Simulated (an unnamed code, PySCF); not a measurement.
C$_{2}$H$_{6}$OSe (SMILES CC[Se]O), singlet, at a GFN2-xTB geometry. Base run: PySCF with CASSCF(4,6)/STO-3G.

The PySCF input:
```python
from pyscf import gto, scf, mcscf
import numpy

mol = gto.Mole()
mol.atom = '''
    Se    0.496052    0.016187    0.550162
    C    -0.829157   -1.045282   -0.451127
    C    -2.061326   -0.247932   -0.827993
    H    -1.075337   -1.879412    0.206370
    H    -0.310443   -1.422929   -1.332827
    H    -1.792335    0.588288   -1.470646
    H    -2.557795    0.140135    0.059356
    H    -2.763618   -0.879799   -1.369302
    O     1.042858    1.088541   -0.800829
    H     0.633804    1.954325   -0.717118
'''
mol.basis = 'sto-3g'
mol.charge = 0
mol.spin = 0
mol.verbose = 4
mol.build()

mf = scf.RHF(mol)
mf.kernel()
mc = mcscf.CASSCF(mf, 6, 4)
mc.fix_spin_(ss=0.0)
mc.kernel()
occ = numpy.linalg.eigvalsh(mc.fcisolver.make_rdm1(mc.ci, mc.ncas, mc.nelecas))[::-1]
ss = mc.fcisolver.spin_square(mc.ci, mc.ncas, mc.nelecas)[0]
print('natural occupations', occ.round(4), ' <S^2>', round(ss, 4))
```

Programs used: unnamed code, PySCF; a row that names a program was run with it.

Each row names what was changed in the base input (with any setting that the change needs).

```
change                                                ΔE vs base (kcal/mol)            natural occupations  <S^2> of the state
----------------------------------------------------  ---------------------  -----------------------------  ------------------
base                                                                  0.000  1.96 1.94 0.06 0.04 0.00 0.00                0.00
state_average = 2 states                                              18.87                              -                   -
correction = SC-NEVPT2                                                -79.7  1.96 1.94 0.06 0.04 0.00 0.00                0.00
code = unnamed                                                         0.011                              -                   -
code = unnamed; correction = SC-NEVPT2, all electrons                  -79.7                              -                   -
orbitals = fixed (CASCI)                                                  …  2.00 1.99 0.01 0.01 0.00 0.00                0.00
active space = 4 electrons, 4 orbitals                                0.269            1.96 1.94 0.06 0.04                0.00
active space = 10 electrons, 9 orbitals                                   …                              …                0.00
orbitals = fixed (CASCI); correction = SC-NEVPT2                      -74.2  2.00 1.99 0.01 0.01 0.00 0.00                0.00
start = MP2 natural orbitals                                          0.009  1.96 1.94 0.06 0.04 0.00 0.00                0.00
active space = 2 electrons, 3 orbitals                                    …                              …                0.00
```

Task: Some entries are withheld; supply them.

Result: 
- orbitals = fixed (CASCI), ΔE vs base (kcal/mol): 23.89
- active space = 10 electrons, 9 orbitals, ΔE vs base (kcal/mol): -28.41
- active space = 10 electrons, 9 orbitals, natural occupations: 2.00 1.98 1.98 1.96 1.94 0.06 0.04 0.02 0.02
- active space = 2 electrons, 3 orbitals, ΔE vs base (kcal/mol): 11.64
- active space = 2 electrons, 3 orbitals, natural occupations: 1.94 0.06 0.00

Active orbitals are taken around the Fermi level unless the row says otherwise; CASSCF can end in different local minima, and two programs can end on different orbitals. State-averaged rows give the lowest state.
